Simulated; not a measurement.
Species: Bh+. Configuration: [Rn] 5f14 6d4 7s2. Calculated with a radial shooting solver on a logarithmic mesh with Libxc functionals: Dirac Kohn-Sham, LDA (Slater exchange, Perdew-Zunger correlation), spin-unpolarised, spherical densities, finite nucleus; open shells fill j = l - 1/2 first; Fermi nuclear charge, rms radius 5.97 fm (estimated from 0.836 A^(1/3) + 0.57 fm).

Normalised radial functions P(r) = r R(r) (large component), r in bohr:

r	6s1/2	6d3/2	6d5/2
0.001965	0.1595	0.0002	0.0001
0.002306	0.1667	0.0003	0.0001
0.002706	0.1721	0.0005	0.0002
0.003176	0.1751	0.0007	0.0002
0.003727	0.1748	0.0010	0.0004
0.004373	0.1703	0.0014	0.0006
0.005132	0.1603	0.0020	0.0009
0.005974	0.1449	0.0028	0.0014
0.007011	0.1214	0.0040	0.0021
0.008228	0.0897	0.0057	0.0033
0.009655	0.0493	0.0082	0.0049
0.01133	0.0007	0.0117	0.0074
0.0133	-0.0545	0.0166	0.0110
0.0156	-0.1131	0.0233	0.0161
0.01831	-0.1699	0.0324	0.0233
0.02149	-0.2175	0.0445	0.0332
0.02522	-0.2469	0.0600	0.0463
0.02959	-0.2480	0.0793	0.0630
0.03445	-0.2149	0.1009	0.0824
0.04043	-0.1396	0.1259	0.1058
0.04744	-0.0260	0.1508	0.1304
0.05567	0.1112	0.1714	0.1527
0.06533	0.2440	0.1815	0.1673
0.07667	0.3339	0.1739	0.1672
0.08997	0.3412	0.1417	0.1454
0.1056	0.2405	0.0810	0.0966
0.1239	0.0394	-0.0053	0.0215
0.1454	-0.2097	-0.1047	-0.0708
0.1693	-0.4074	-0.1902	-0.1565
0.1986	-0.4774	-0.2428	-0.2187
0.2331	-0.3433	-0.2305	-0.2252
0.2735	-0.0253	-0.1414	-0.1599
0.321	0.3592	0.0111	-0.0291
0.3767	0.6332	0.1856	0.1344
0.4421	0.6432	0.3232	0.2774
0.5188	0.3447	0.3680	0.3450
0.6088	-0.1660	0.2915	0.3033
0.7144	-0.6996	0.1050	0.1534
0.8384	-1.0732	-0.1468	-0.0699
0.976	-1.1934	-0.3924	-0.3027
1.145	-1.0880	-0.6070	-0.5205
1.344	-0.8361	-0.7431	-0.6747
1.577	-0.5491	-0.7901	-0.7489
1.851	-0.3084	-0.7569	-0.7458
2.172	-0.1471	-0.6648	-0.6805
2.549	-0.0588	-0.5391	-0.5742
2.991	-0.0193	-0.4034	-0.4485
3.51	-0.0050	-0.2767	-0.3225
4.119	-0.0010	-0.1720	-0.2113
4.796	-0.0002	-0.0985	-0.1280
5.628	0.0000	-0.0482	-0.0670
6.604	0.0000	-0.0203	-0.0304
7.75	0.0000	-0.0072	-0.0117
9.095	0.0000	-0.0021	-0.0037
10.67	0.0000	-0.0005	-0.0010

6s1/2: eigenvalue -105.57 eV, 5 radial nodes at r = 0.0114, 0.0490, 0.127, 0.276, 0.580 bohr, <r> = 1.06 bohr, 90 % of the charge inside 1.49 bohr. 6d3/2: eigenvalue -13.862 eV, 3 radial nodes at r = 0.123, 0.318, 0.766 bohr, <r> = 1.99 bohr, 90 % of the charge inside 3.04 bohr. 6d5/2 (empty): eigenvalue -12.041 eV, 3 radial nodes at r = 0.129, 0.331, 0.800 bohr, <r> = 2.14 bohr, 90 % of the charge inside 3.28 bohr.

The calculation behind this took 0.21 s on one thread (processor not recorded).
